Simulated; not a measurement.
A nudged elastic band was laid between two geometries of C3H10BNO (16 atoms, charge 0, multiplicity 1).

All numbers below come from RKS r2SCAN/STO-3G.

```
movable images  : 7
climbing image  : yes
spring          : 5.0 eV/Å²
optimiser       : quadratic models (default)
start path      : through a guess of the saddle point
force threshold : 0.05 eV/Å
iteration limit : 37
end points      : relaxed
```

First end point:

```xyz
16
Properties=species:S:1:pos:R:3
C -1.764 -0.863 0.825
N -0.783 0.132 0.330
B 0.496 -0.150 -0.205
C 1.030 -1.640 -0.342
O 1.370 0.834 -0.647
C 0.906 2.217 -0.533
H -2.714 -0.811 0.259
H -1.340 -1.871 0.706
H -1.996 -0.704 1.896
H -1.137 1.105 0.420
H 2.038 -1.656 -0.775
H 0.385 -2.251 -0.988
H 1.081 -2.150 0.631
H -0.004 2.409 -1.140
H 0.691 2.507 0.518
H 1.717 2.868 -0.911
```

Last end point:

```xyz
16
Properties=species:S:1:pos:R:3
C -1.817 -0.871 0.689
N -0.805 0.128 0.271
B 0.512 -0.148 -0.167
C 1.060 -1.636 -0.266
O 1.411 0.841 -0.541
C 0.933 2.222 -0.461
H -2.732 -0.802 0.069
H -1.392 -1.879 0.575
H -2.111 -0.732 1.748
H -1.166 1.100 0.343
H 2.096 -1.647 -0.627
H 0.464 -2.249 -0.957
H 1.045 -2.146 0.708
H 0.654 2.513 0.574
H 1.763 2.876 -0.791
H 0.062 2.408 -1.123
```

(1) Which bonds break or form, and what moves?

(2) What energy profile does the band end with?

(3) What is the geometry of the highest image?

(4) What are the harmonic wavenumbers there?

## Answers

(1) No bond is made or broken. The dihedral B3–O5–C6–H14 goes from -62 to 61°. The two ends are copies of one structure, up to a mirror image or an exchange of like atoms.

(2) It converged. The highest image is number 5 of 0 to 8, 0.086 eV above the ends, which have the same energy within 2 meV. A vibrational analysis at the climbing image gives one clearly imaginary mode, 180i cm⁻¹: a first-order saddle point. Limits of this set-up: minimal basis.

```tsv
image	path coordinate (Å)	energy (eV)	dihedral B3–O5–C6–H14 (°)
0	0.00	0.000	-62
1	0.39	0.006	-52
2	0.77	0.026	-41
3	1.16	0.053	-28
4	1.55	0.077	-14
5	1.93	0.086	0
6	2.55	0.063	23
7	3.16	0.020	43
8	3.78	0.000	61
```

(3) 
```xyz
16
Properties=species:S:1:pos:R:3:forces:R:3
C -1.817 -0.953 0.700 0.01 0.00 0.00
N -0.849 0.094 0.297 -0.01 -0.01 0.00
B 0.474 -0.125 -0.158 0.00 0.00 0.00
C 1.062 -1.599 -0.277 0.00 0.00 0.00
O 1.359 0.871 -0.531 0.00 0.00 0.00
C 0.953 2.274 -0.469 0.00 -0.01 0.00
H -2.719 -0.939 0.058 0.00 0.00 0.00
H -1.338 -1.939 0.607 0.00 0.00 0.00
H -2.143 -0.819 1.750 0.00 0.00 0.00
H -1.258 1.045 0.381 0.00 0.00 0.00
H 2.093 -1.579 -0.651 0.00 0.00 0.00
H 0.474 -2.222 -0.966 0.00 0.00 0.00
H 1.073 -2.116 0.692 0.00 0.00 0.00
H -0.079 2.452 -0.112 0.00 0.00 0.00
H 1.647 2.816 0.205 0.00 0.00 0.00
H 1.045 2.716 -1.482 0.00 0.00 0.00
```

(4) 180i, 88, 126, 166, 185, 242, 292, 435, 488, 549, 556, 755, 964, 1035, 1104, 1146, 1191, 1214, 1216, 1254, 1424, 1439, 1553, 1592, 1612, 1666, 1670, 1675, 1683, 1709, 1718, 1732, 3248, 3275, 3304, 3412, 3415, 3418, 3463, 3487, 3500, 3756 cm⁻¹.

Time of the run: 6.7 min on 1 thread of Intel(R) Xeon(R) Platinum 8488C (Sapphire Rapids) (shared host), peak memory 0.17 GiB.
